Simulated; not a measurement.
Consider the formal exchange of groups at a Ge–N bond: `C[N]([GeH3])[SiH2]F` + `CS[SiH3]` → `[SiH3]S[CH2][GeH3]` + `CN[SiH2]F`.

Isolated molecules relaxed with PBE0-D4/def2-TZVP; ΔE leaves out vibrations. CBS: MP2 limit from def2 TZ/QZ plus the TZ coupled-cluster correction, frozen cores. DFT in def2-TZVPP. For Ge outer-core shells are correlated without core-valence functions, which leaves a few kJ/mol of doubt a bond. Scalar relativity is left out up to krypton. One conformer a species, not always the lowest.

`C[N]([GeH3])[SiH2]F`:

Cartesian coordinates in Å:
```
C -0.261 1.402 0.563
N -0.074 0.026 0.118
Ge -0.672 -0.335 -1.594
Si 0.859 -1.054 1.036
F 2.441 -0.863 0.842
H -1.302 1.719 0.437
H 0.374 2.108 0.015
H -0.020 1.497 1.625
H -2.175 -0.003 -1.642
H -0.409 -1.817 -1.881
H 0.073 0.562 -2.600
H 0.612 -0.805 2.477
H 0.554 -2.436 0.604
```

`CS[SiH3]`:

```xyz
9

C    -1.127   -1.025   -0.026
S     0.358   -0.741   -1.032
Si    1.125    0.967   -0.029
H    -0.865   -1.232    1.012
H    -1.628   -1.898   -0.443
H    -1.804   -0.172   -0.075
H     2.372    1.343   -0.737
H     1.417    0.664    1.399
H     0.153    2.093   -0.069
```

`[SiH3]S[CH2][GeH3]`:

Cartesian coordinates in Å:
```
Si -0.462 -1.654 1.814
S 0.873 -0.292 0.873
C -0.205 0.276 -0.473
Ge 0.746 1.599 -1.575
H 0.261 -2.237 2.971
H -1.691 -0.953 2.275
H -0.870 -2.729 0.869
H -0.497 -0.564 -1.107
H -1.107 0.739 -0.068
H 2.006 0.955 -2.169
H -0.188 2.058 -2.708
H 1.135 2.801 -0.703
```

`CN[SiH2]F`:

```xyz
10

C     1.046    0.934    0.126
N     0.481   -0.372   -0.145
Si   -1.170   -0.746   -0.152
F    -1.836   -0.878    1.303
H     1.392    1.043    1.160
H     1.885    1.148   -0.542
H     0.289    1.702   -0.049
H     1.148   -1.125   -0.088
H    -1.335   -2.066   -0.802
H    -1.900    0.360   -0.812
```

```csv
species,B2PLYP energy (Eh)
`C[N]([GeH3])[SiH2]F`,-2563.56400
`CS[SiH3]`,-729.15985
`[SiH3]S[CH2][GeH3]`,-2806.98519
`CN[SiH2]F`,-485.72963
```

(1) Work out ΔE.

Largest T1 diagnostic among the species: 0.012.

Results:

(1) ΔE = (-2806.98519) + (-485.72963) − (-2563.56400) − (-729.15985) = 0.00903 Eh = +23.7 kJ/mol. CCSD(T)/CBS gives +22.8 kJ/mol.

Leaving LDA and LC-ωPBE aside and taking each functional with its dispersion term where it has one, the values, not all of them listed here, spread over 7.0 kJ/mol, from PBE-D4 to BHLYP-D4. At CCSD(T), def2-SVP lies +7.4 kJ/mol from the extrapolated value and def2-TZVPP +3.2 kJ/mol. The D4 term adds +3.5 kJ/mol with B3LYP and +1.9 kJ/mol with PBE0; it sums over pairs of atoms, weighted by their polarisabilities, and B3LYP, whose exchange is more repulsive, gets the larger term.

B3LYP here is the variant with VWN-RPA as its local correlation; programs differ in this.

Wall times of runs on species here (9 to 13 atoms): PBE-D4/def2-TZVPP single point (4 runs), 1.1 to 7 s each on 2 to 4 threads, plus one NVIDIA H100 GPU for one of the runs; LC-wPBE/def2-TZVPP single point (3 runs), 1.2 to 16 s each on 2 to 4 threads, plus one NVIDIA H100 GPU for one of the runs; CCSD(T)/def2-TZVPP single point (4 runs), 12 s to 3.7 min each on 2 to 4 threads, plus one NVIDIA H100 GPU for 2 of the runs; PBE0-D4/def2-TZVP vibrational analysis (4 runs), 39 s to 3.5 min each on 2 to 4 threads, plus one NVIDIA H100 GPU for one of the runs. They ran on AMD EPYC 7R13 or Arm Neoverse V2 (where recorded). Some hosts and some GPUs were shared, and the program was a development build.
